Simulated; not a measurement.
The geometry has D2d symmetry (within 0.05 Å) and had no frequency check at the DFT level, so a distortion to lower symmetry isn't ruled out.

Cartesian coordinates (Å):
```xyz
65

Si     0.0000     0.0000     0.0000
Si    -1.3487    -1.3487     1.3680
Si    -1.3487     1.3487    -1.3680
Si     1.3487    -1.3487    -1.3680
Si     1.3487     1.3487     1.3680
Si    -2.6944    -2.6944    -0.0134
Si    -2.7253    -0.0005    -2.7244
Si    -2.7253     0.0005     2.7244
Si    -2.6944     2.6944     0.0134
Si    -0.0005    -2.7253    -2.7244
Si     0.0005    -2.7253     2.7244
Si     0.0005     2.7253    -2.7244
Si    -0.0005     2.7253     2.7244
Si     2.6944    -2.6944     0.0134
Si     2.7253     0.0005    -2.7244
Si     2.7253    -0.0005     2.7244
Si     2.6944     2.6944    -0.0134
Si    -4.0874    -1.4639    -1.4644
Si    -4.0873     1.4640     1.4644
Si    -1.4640    -4.0874    -1.4644
Si    -1.4723    -1.4723    -4.0803
Si    -1.4723     1.4723     4.0803
Si    -1.4639     4.0874     1.4644
Si     1.4639    -4.0874     1.4644
Si     1.4723    -1.4723     4.0803
Si     1.4723     1.4723    -4.0803
Si     1.4640     4.0873    -1.4644
Si     4.0874    -1.4640     1.4644
Si     4.0874     1.4639    -1.4644
H     -3.5872     0.8933    -3.5836
H     -3.5872    -0.8932     3.5836
H      0.8932    -3.5872    -3.5836
H     -0.8933    -3.5872     3.5836
H     -0.8932     3.5872    -3.5836
H      0.8933     3.5872     3.5836
H      3.5872    -0.8933    -3.5836
H      3.5872     0.8932     3.5836
H     -4.7082    -2.4520    -2.4226
H     -5.1916    -0.7573    -0.7309
H     -5.1915     0.7574     0.7310
H     -4.7082     2.4521     2.4226
H     -2.4521    -4.7082    -2.4226
H     -0.7574    -5.1915    -0.7310
H     -2.4460    -2.4460    -4.7016
H     -0.7561    -0.7561    -5.1913
H     -2.4460     2.4460     4.7016
H     -0.7561     0.7561     5.1913
H     -2.4520     4.7082     2.4226
H     -0.7573     5.1916     0.7310
H      0.7573    -5.1916     0.7310
H      2.4520    -4.7082     2.4226
H      0.7561    -0.7561     5.1913
H      2.4460    -2.4460     4.7016
H      0.7561     0.7561    -5.1913
H      2.4460     2.4460    -4.7016
H      0.7574     5.1915    -0.7310
H      2.4520     4.7082    -2.4226
H      4.7082    -2.4520     2.4226
H      5.1916    -0.7574     0.7310
H      5.1916     0.7573    -0.7310
H      4.7082     2.4520    -2.4226
Cl    -3.8798    -3.8798     1.2753
Cl     3.8798     3.8798     1.2753
Cl    -3.8798     3.8798    -1.2753
Cl     3.8797    -3.8798    -1.2753
```
Charge 0, spin multiplicity 1.

Question: Predict the LUMO, total energy, dipole moment, HOMO–LUMO gap and HOMO from PBE0-D3(BJ)/def2-SVP // PBE-D3(BJ)/def2-SVP run with an electronic-structure code.

Answer: 
```yaml
LUMO: -2.15 eV
total_energy: -10248.8811 Ha
dipole_moment: 0.00 D
HOMO–LUMO gap: 5.17 eV
HOMO: -7.32 eV
```
